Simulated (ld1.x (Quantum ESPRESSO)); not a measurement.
# What the settings do to the PAW potential of neptunium

Base potential:

| Property | Result |
| --- | --- |
| Element | neptunium (Np) |
| Generator | ld1.x (Quantum ESPRESSO) 7.5 |
| Type | PAW |
| Functional | PBEsol |
| Relativity | scalar-relativistic |
| Frozen core | [Xe] 4f14 5d10 |
| Valence charge | 15 |
| Reference configuration | 5f4 6s2 6p6 6d1 7s2 7p0 |
| Partial waves | 6s (bound): rcut 2.50, rcutus 2.70 bohr; 7s (bound): rcut 2.50, rcutus 2.70 bohr; 6p (bound): rcut 2.30, rcutus 2.45 bohr; 7p (bound, empty): rcut 2.30, rcutus 2.45 bohr; 6d (bound): rcut 2.50, rcutus 2.65 bohr; 6d channel at 0.95 Ry: rcut 2.50, rcutus 2.65 bohr; 5f (bound): rcut 1.65, rcutus 2.10 bohr; 5f channel at 0.1 Ry: rcut 1.65, rcutus 2.10 bohr |
| Local potential | all-electron potential smoothed inside 2.00 bohr (lloc = -2) |
| Core correction | a·sin(br)/r model core, default radius (ld1.x builds one for every PAW set, though the input has nlcc=.false.) |
| Augmentation charge | BESSEL, radius 1.40 bohr |

Cutoffs, loose and tight: the cutoffs (Ry, on a coarse ladder) from which the occupation-weighted sum of valence levels, in a spherical-Bessel basis at the reference potential, stays within 10 and 1 mRy of its value at 400 Ry. They do not see the model core or the augmentation charge, which bear on the density cutoff. Test errors are all-electron minus pseudo excitation energies from the reference, over the configurations 5f4 6s2 6p6 6d1 7s1 7p0; 5f4 6s2 6p6 6d1 7s0 7p0; 5f4 6s2 6p6 6d0 7s0 7p0; 5f5 6s2 6p6 6d0 7s2 7p0; 5f4 6s2 6p6 6d0 7s2 7p0; 5f3 6s2 6p6 6d0 7s0 7p0; 5f4 6s1 6p6 6d1 7s2 7p0. A dash means not determined; rows that change the core or the reference have their own tests. The largest error is taken over the tests solved by every variant that gives reliable tests at all: 5f4 6s2 6p6 6d0 7s0 7p0; 5f4 6s2 6p6 6d1 7s0 7p0; 5f4 6s2 6p6 6d1 7s1 7p0.

The default core radius of the base comes out at 1.08 bohr.

```csv
change,outcome,"cutoff, loose","cutoff, tight",bound ghosts,largest test error (meV)
base,generated,30 Ry,45 Ry,none,-12
local potential all-electron potential smoothed inside 1.70 bohr (lloc = -2),generated,30 Ry,45 Ry,none,-11
"waves 6d (bound): rcut 2.50, rcutus 2.72 bohr; 6d channel at 0.95 Ry: rcut 2.50, rcutus 2.72 bohr",generated,30 Ry,45 Ry,none,-13
core correction a·sin(br)/r model core inside 1.50 bohr,generated,30 Ry,45 Ry,none,-10
"augmentation PSQ, inside the norm-conserving radii",generated,30 Ry,45 Ry,none,-9.4
"waves 5f (bound): rcut 1.65, rcutus 2.96 bohr; 5f channel at 0.1 Ry: rcut 1.65, rcutus 2.96 bohr",failed: compute_chi: n is too large,–,–,–,–
```

**Question.** What comes out with this change to the base: waves 6s (bound): rcut 1.60, rcutus 1.70 bohr; 7s (bound): rcut 1.60, rcutus 1.70 bohr?

**Answer.** outcome: generated; cutoff, loose: 30 Ry; cutoff, tight: 50 Ry; bound ghosts: none; largest test error (meV): -16.

Run times: 7 timed runs behind this (1 unconverged or failed) lasted 0.15 to 7.2 s of wall time each (median 6.2 s), on one thread (processor not recorded).
